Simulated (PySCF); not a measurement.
**Finite-field polarisability of Cl⁻ (chlorine, charge -1)**

[Ar], closed-shell 1S. Calculation: PySCF 2.14, in aug-cc-pV(T+d)Z with one added diffuse shell each of s, p, d, f type (7s6p5d3f, 71 functions); the non-relativistic Hamiltonian (point nucleus). Frozen: [Ne]. Energy changes in a uniform field (μhartree):

```csv
axis,F (au),HF,MP2,CCSD,CCSD(T)
x,0.0025,-98.028,-114.749,-110.604,-115.753
x,0.005,-392.805,-460.224,-443.508,-464.340
```

Question: Derive α along x at CCSD(T) from the two fields.

Answer: With ΔE = −αF²/2 − γF⁴/24, α = −(16 ΔE(F) − ΔE(2F))/(6F²) = 37.01 bohr³.

Question: And the mean polarisability at each level?

Answer: HF 31.35, MP2 36.69, CCSD 35.36, CCSD(T) 37.01 bohr³.
